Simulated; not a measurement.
Program: an electronic-structure code.

The input (input.yaml):

```yaml
crystal:
  periodic: [false, false, false]
  atoms:
    - { symbol: Ta, position_ang: [0.001962, -0.084047, 0.274067] }
    - { symbol: O, position_ang: [1.883604, 0.300061, 0.417697] }
    - { symbol: H, position_ang: [2.387758, 0.61214, 1.153749] }
    - { symbol: F, position_ang: [-0.006302, -0.153378, 2.170777] }
    - { symbol: F, position_ang: [0.309034, -0.560294, -1.527981] }
    - { symbol: O, position_ang: [-0.804459, 1.547925, 0.040895] }
    - { symbol: H, position_ang: [-1.180009, 2.399395, -0.100328] }
    - { symbol: F, position_ang: [-1.445308, -1.292676, 0.312974] }
    - { symbol: F, position_ang: [1.07423, -2.213373, 0.492043] }
    - { symbol: H, position_ang: [1.95839, -2.099853, 0.299106] }
basis:
  gaussian: { orbitals: def2-SVP }
hamiltonian:
  xc: hf
neb:
  order_check: false
  images: 0
  f_tol: 0.03
  max_iterations: 8
  initial_path: linear
  final_atoms:
    - { symbol: Ta, position_ang: [-0.22546853, -0.50437788, 0.36210168] }
    - { symbol: O, position_ang: [1.98522629, 0.05349653, 0.44087177] }
    - { symbol: H, position_ang: [2.41596657, 0.02599336, 1.28797386] }
    - { symbol: F, position_ang: [0.07221408, -0.09441701, 2.18641525] }
    - { symbol: F, position_ang: [0.3733765, -0.79604438, -1.40953103] }
    - { symbol: O, position_ang: [-0.67073511, 1.27011507, -0.01738795] }
    - { symbol: H, position_ang: [-0.83083527, 2.17940514, -0.19138193] }
    - { symbol: F, position_ang: [-1.96987093, -1.14068634, 0.34088933] }
    - { symbol: F, position_ang: [0.47007556, -2.23040115, 0.75889268] }
    - { symbol: H, position_ang: [2.55895087, -0.30718335, -0.22584466] }
```

Command:

```bash
$ dft run input.yaml --threads 2 --pin off --max-ram 3072MiB --backend cpu --events-out ev --progress --plain --runs-dir out
```

Problem. What does the program answer?

Solution. The program refused the input.

```
Error: invalid value for `neb.images`: must be ≥ 1; got 0
```

The run behind this (10 atoms in its input) lasted 0.04 s of wall time on 2 threads of Intel Xeon Platinum 8259CL (Skylake/Cascade Lake). The host was shared, so the time is rough. The program was a development build.
